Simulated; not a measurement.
Program: an electronic-structure code. Geometries: PBE0-D4/def2-TZVP. ΔE: electronic, gas phase. CCSD(T)/CBS is the MP2 limit (def2-TZVPP, def2-QZVPP) plus CCSD(T) − MP2 in def2-TZVPP, frozen cores. This one scheme is used for every species. DFT in def2-TZVPP. B3LYP here is the variant with VWN-RPA as its local correlation; programs differ in this. One conformer a species, not always the lowest.

Consider the ligand exchange at the Si–C bond: `C=C[SiH2]S` + `BO` → `BO[SiH2]S` + `C=C`.

```tsv
level	ΔE (kcal/mol)	difference from CCSD(T)/CBS
PBE-D4	-16.9	3.4
r2SCAN0-D4	-20.1	0.2
BLYP	-20.2	0.1
PBE0	-18.3	2.0
B3LYP	-21.0	-0.7
BHLYP	-22.5	-2.2
MP2/def2-SVP	-17.9	2.4
CCSD(T)/def2-SVP	-18.0	2.3
CCSD(T)/def2-TZVPP	-20.2	0.1
CCSD/CBS(def2)	-21.0	-0.7
CCSD(T)/CBS	-20.3	0
```

Largest T1 diagnostic among the species: 0.014.

From BLYP to BHLYP (50 % exact exchange), in def2-TZVPP and without D4, ΔE moves by −2.3 kcal/mol. In def2-TZVPP, CCSD(T) changes the Hartree–Fock value by +4.5 kcal/mol (the triples alone add +0.7 kcal/mol) and MP2 changes it by +4.6 kcal/mol. Leaving LDA and LC-ωPBE aside and taking each functional with its dispersion term where it has one, the values, not all of them listed here, spread over 5.5 kcal/mol, from BHLYP-D4 to revPBE-D4.

CCSD(T)/CBS has its own doubt, a few kJ/mol and more with outer-core shells, so smaller differences from it don't rank the levels.

Wall times of runs on species here (5 to 10 atoms): revPBE-D4/def2-TZVPP single point (4 runs), 0.45 to 3.1 s each; PBE0-D4/def2-TZVP vibrational analysis (4 runs), 12 s to 3.6 min each. They ran on 2 threads of various AMD EPYC, Arm Neoverse and Intel Xeon processors (where recorded). Some hosts were shared, so the times are rough. The program was a development build.
